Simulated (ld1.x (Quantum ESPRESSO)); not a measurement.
## Debugging a pseudopotential input (Eu, ld1.x (Quantum ESPRESSO) 7.5)

Command:

```bash
ld1.x < Eu.in > Eu.out
```

Input:

```
&input
   title='Eu', zed=63., rel=1, dft='PBE', iswitch=3,
   config='[Xe] 4f6 5d1 6s2 6p0',
   nld=4, rlderiv=4.45, eminld=-6.0, emaxld=5.0, deld=0.02
 /
 &inputp
   pseudotype=4, lpaw=.true., tm=.true., lloc=-1, rcloc=2.40,
   nlcc=.true., new_core_ps=.true.,
   which_augfun='BESSEL', rmatch_augfun=0.45,
   file_pseudopw='Eu.UPF', file_wfcaegen='ae.wfc', file_wfcncgen='nc.wfc', file_beta='beta', file_chi='chi', file_wfcusgen='us.wfc'
 /
8
5S  1  0   2.00   0.00  2.55  2.85  0.0
6S  2  0   2.00   0.00  2.55  2.85  0.0
5P  2  1   6.00   0.00  2.30  2.95  0.0
6P  3  1   0.00   0.00  2.30  2.95  0.0
5D  3  2   1.00   0.00  2.95  4.10  0.0
5D  3  2   0.00   5.15  2.95  4.10  0.0
4F  4  3   6.00   0.00  0.65  0.75  0.0
4F  4  3   0.00   2.70  0.65  0.75  0.0
 &test
   configts(1)='4f6 5s2 5p6 5d1 6s2 6p0'
 /
```

This is an input that runs to its end, with one change: pseudotype changed from 3 to 4. The unchanged file is no sound one. The ghost test of this file was not conclusive. Its overlap operator is not positive definite in a basis up to 400 Ry (lowest eigenvalue s -0.01, p -1.19), so the file is unfit for use: the generalised eigenproblem breaks down once the basis is large enough, and its test numbers describe a broken file.

How does the run end?

The program refuses the input: "ld1_readin: specify correct pseudotype".

```
Program LD1 v.7.5

 %%%%%%%%%%%%%%%%%%%%%%%%%%%%%%%%%%%%%%%%%%%%%%%%%%%%%%%%%%%%%%%%%%%%%%%%%%%%%%
     Error in routine ld1_readin (1):
     specify correct pseudotype
 %%%%%%%%%%%%%%%%%%%%%%%%%%%%%%%%%%%%%%%%%%%%%%%%%%%%%%%%%%%%%%%%%%%%%%%%%%%%%%

     stopping ...
```
